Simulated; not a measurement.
The numbers below are computed, except where a source is named.
Polarisability of neutral radon, [Rn], at imaginary frequency. Level of theory: scalar-relativistic Kohn-Sham, LDA (Slater exchange, Perdew-Wang correlation), spin-polarised, spherical densities, finite nucleus; Fermi nuclear charge, rms radius 5.6915 fm (a radial shooting solver on a logarithmic mesh with Libxc functionals). Response by self-consistent Sternheimer equations with the Hartree and adiabatic LDA kernel, the relativistic mass of each level held fixed and spin-orbit coupling left out.

w (hartree),alpha1(iw) (bohr^3),alpha2(iw) (bohr^5)
0.00266,35.63,305.3
0.0143,35.59,305.0
0.0360,35.34,303.3
0.0697,34.56,298.0
0.118,32.78,285.5
0.186,29.52,261.5
0.280,24.73,224.0
0.413,18.98,175.5
0.605,13.27,123.9
0.892,8.494,77.99
1.35,5.020,43.33
2.12,2.739,20.90
3.59,1.310,8.440
6.94,0.4800,2.579
17.5,0.1101,0.4490

Static values: alpha1 = 35.63 bohr^3 (5.280 angstrom^3; uncoupled 60.15), alpha2 = 305.3 bohr^5, alpha3 = 5701 bohr^7. C6 = 440.4, C8 = 19500, triple-dipole C9 = 11080 atomic units. One-pole (London) frequency 4 C6 / (3 alpha1^2) = 0.462 hartree, against 0.290 for minus the highest occupied eigenvalue. Recommended static value: 35 bohr^3 (Schwerdtfeger and Nagle, 2023 table).

The run behind this took 1.9 s of wall time on one thread (processor not recorded).
